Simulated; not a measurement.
Reactions of `C=C(CC)CC`.

Calculated with an electronic-structure code (gas phase, PBE0-D4/def2-TZVP geometries, no zero-point term in ΔE). CCSD(T)/CBS adds triple-zeta CCSD(T) − MP2 to the extrapolated MP2 energy (def2 sets, frozen cores). This one scheme is used for every species. DFT in def2-TZVPP. B3LYP here is the variant with VWN-RPA as its local correlation; programs differ in this. def2 core potentials past Kr. For Sn outer-core shells are correlated without core-valence functions, which leaves a few kJ/mol of doubt a bond. One conformer a species, not always the lowest.

```csv
reaction,B3LYP-D4 (eV),MP2/CBS(def2) (eV),PBE0-D4 (eV),B2PLYP (eV)
`C=C(CC)CC` + `[OH][SnH3]` → `CC[O][SnH3]` + `C=CCC`,0.49,0.64,0.56,0.49
`C=C(CC)CC` + `BO` → `BOCC` + `C=CCC`,0.41,0.59,0.48,0.40
`C=C(CC)CC` + `NC([SiH3])S` → `CNC([SiH3])S` + `C=C(C)CC`,0.23,0.29,0.25,0.25
`C=C(CC)CC` + `NB(F)S` → `CSB(N)F` + `C=C(C)CC`,0.07,0.10,0.08,0.07
```

Problem. Give the CCSD(T)/CBS values in the same order. (Estimate.)

Solution. The calculation gave: 0.56, 0.50, 0.27, 0.10 eV.

Largest T1 diagnostic: 0.014, for `BO`.

Wall-clock times of runs on species here: CCSD(T)/def2-TZVPP single point (11 runs), 2.5 s to 16 min each. They ran on 2 to 4 threads of various AMD EPYC and Arm Neoverse processors (where recorded), plus one NVIDIA H100 GPU for 2 of the runs. Some shared hosts and GPUs; development build.
